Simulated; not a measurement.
All-electron atom: Fl in [Rn] 5f14 6d10 7s2 7p2 (a chosen configuration; the ground configuration is not known).

Method: scalar-relativistic Kohn-Sham, BLYP, spin-polarised, spherical densities, point nucleus; open shells are filled with parallel spins first (spin-orbit coupling, left out, can overturn this in heavy ions); computed with a radial shooting solver on a logarithmic mesh with Libxc functionals.

Energy parts (hartree):
part                        energy
total                  -49437.8129
kinetic                 68235.4465
electron-nucleus      -134377.9614
Hartree                 17416.0294
exchange-correlation     -711.3274

Orbitals (lengths in bohr, moments of r in powers of bohr; r(max) is where P^2 peaks):
orbital  occ.  eigenvalue (hartree)      <r^2>    r(max)      <r^4>
1s up       1             -7494.356  0.0001291  0.004909  5.351e-08
1s down     1             -7494.356  0.0001291  0.004909  5.351e-08
2s up       1             -1540.915   0.001877   0.03273  6.429e-06
2s down     1             -1540.914   0.001877   0.03273  6.429e-06
2p up       3             -1129.088   0.002035   0.03108  8.422e-06
2p down     3             -1129.088   0.002035   0.03108  8.422e-06
3s up       1             -414.4718    0.01232   0.09544  0.0002318
3s down     1             -414.4716    0.01232   0.09544  0.0002318
3p up       3             -305.2162    0.01527    0.1054  0.0003654
3p down     3             -305.2160    0.01527    0.1054  0.0003654
3d up       5             -243.9276    0.01310   0.08759  0.0002974
3d down     5             -243.9275    0.01310   0.08759  0.0002974
4s up       1             -119.5043    0.05511    0.2121   0.004327
4s down     1             -119.5040    0.05511    0.2121   0.004327
4p up       3             -84.31940    0.07161    0.2407   0.007397
4p down     3             -84.31908    0.07161    0.2407   0.007397
4d up       5             -61.02620    0.07735    0.2436   0.009021
4d down     5             -61.02587    0.07735    0.2436   0.009021
4f up       7             -39.72895    0.06959    0.2049   0.008102
4f down     7             -39.72864    0.06959    0.2049   0.008102
5s up       1             -31.63354     0.2112    0.4219    0.06170
5s down     1             -31.63296     0.2112    0.4219    0.06170
5p up       3             -19.90643     0.2899    0.4889     0.1178
5p down     3             -19.90590     0.2899    0.4889     0.1178
5d up       5             -11.36549     0.3703    0.5371     0.1997
5d down     5             -11.36481     0.3703    0.5371     0.1996
5f up       7              -3.59473     0.5245    0.5884     0.4510
5f down     7              -3.59377     0.5244    0.5884     0.4509
6s up       1              -6.05074     0.8562    0.8295      1.021
6s down     1              -6.04919     0.8563    0.8295      1.021
6p up       3              -2.83285      1.368     1.015      2.696
6p down     3              -2.83157      1.366     1.016      2.687
6d up       5              -0.61875      2.782     1.296      13.04
6d down     5              -0.61211      2.736     1.294      12.51
7s up       1              -0.58074      5.272     1.877      42.49
7s down     1              -0.56142      5.182     1.865      41.08
7p up       2              -0.12604      14.87     2.864      384.5

The highest occupied level is 7p up at -3.430 eV. Spin moment in Bohr magnetons: 2. Summed over all electrons, <r^2> = 93.46 bohr^2, which gives a Langevin (diamagnetic) susceptibility term of -74 x 10^-6 cm^3/mol. The density falls to 0.001 e/bohr^3 at r = 4.85 bohr.

Timing: the run behind this took 0.5 s on one thread (processor not recorded).
